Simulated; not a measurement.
Results of a calculation; reference values are marked as such.
Ra, configuration [Hg] 6p5.5 7s2 6d0.5 (fractional occupations, a model configuration).

Code: a radial shooting solver on a logarithmic mesh with Libxc functionals. Model: scalar-relativistic Kohn-Sham, r2SCAN, spin-polarised, spherical densities, finite nucleus; open shells are filled with parallel spins first (spin-orbit coupling, left out, can overturn this in heavy ions); meta-GGA in the generalised Kohn-Sham scheme; Fermi nuclear charge, rms radius 5.7211 fm.

Energy parts (hartree):
| part | energy |
|---|---|
| total | -24965.6385 |
| kinetic | 28833.5789 |
| electron-nucleus | -62757.8018 |
| Hartree | 9395.1939 |
| exchange-correlation | -436.6095 |

Orbitals (lengths in bohr, moments of r in powers of bohr; <r^-3> diverges for s and p1/2; r(90%) holds 90 % of the orbital's charge):
orbital  occ.  eigenvalue (hartree)   <1/r>  <r^-3>  r(90%)      <r>
1s up       1             -3830.891   113.5       -  0.0269  0.01457
1s down     1             -3830.891   113.5       -  0.0269  0.01457
2s up       1             -705.3765   26.74       -  0.0954  0.06119
2s down     1             -705.3761   26.74       -  0.0954  0.06119
2p up       3             -594.5106   22.83   39430  0.0922  0.05640
2p down     3             -594.5099   22.83   39430  0.0922  0.05640
3s up       1             -175.5344   9.898       -   0.232   0.1577
3s down     1             -175.5340   9.898       -   0.232   0.1577
3p up       3             -144.2663   8.782    9420   0.241   0.1610
3p down     3             -144.2658   8.782    9420   0.241   0.1610
3d up       5             -115.1425   8.179    1084   0.226   0.1463
3d down     5             -115.1420   8.179    1084   0.226   0.1463
4s up       1             -43.41933   4.292       -   0.492   0.3438
4s down     1             -43.41839   4.292       -   0.492   0.3438
4p up       3             -33.14832   3.819    2411   0.532   0.3683
4p down     3             -33.14742   3.819    2411   0.532   0.3683
4d up       5             -22.10309   3.444   250.5   0.569   0.3841
4d down     5             -22.10204   3.444   250.5   0.569   0.3841
4f up       7             -10.18629   3.085   54.23   0.605   0.3878
4f down     7             -10.18509   3.085   54.23   0.605   0.3878
5s up       1              -9.12093   1.883       -    1.04   0.7336
5s down     1              -9.11801   1.882       -    1.04   0.7337
5p up       3              -6.05845   1.630   522.2    1.18   0.8262
5p down     3              -6.05634   1.630   521.9    1.18   0.8263
5d up       5              -2.66400   1.323   42.29    1.46   0.9955
5d down     5              -2.66116   1.323   42.33    1.46   0.9946
6s up       1              -1.37899  0.7772       -    2.40    1.679
6s down     1              -1.36089  0.7809       -    2.39    1.673
6p up       3              -0.68418  0.6178   76.21    3.01    2.078
6p down   2.5              -0.66026  0.6200   77.12    3.01    2.074
6d up     0.5              -0.06791  0.3352   2.345    6.15    3.878
6d down     0              -0.05037  0.3216   2.114    6.47    4.049
7s up       1              -0.13868  0.2720       -    6.67    4.594
7s down     1              -0.12949  0.2641       -    6.87    4.711

The highest occupied level is 6d up at -1.848 eV. Summed over all electrons, <r^2> = 113.8 bohr^2, which gives a Langevin (diamagnetic) susceptibility term of -90.1 x 10^-6 cm^3/mol. The density falls to 0.001 e/bohr^3 at r = 5.63 bohr. Spin moment in Bohr magnetons: 1. The spin density at the nucleus is -0.59 e/bohr^3 (1s -0.59, 2s 0.17, 3s 0.44, 4s 0.60, 5s 1.51, 6s -10.75, 7s 8.03).

Timing: the calculation behind this took 0.34 s of wall time on one thread (processor not recorded).
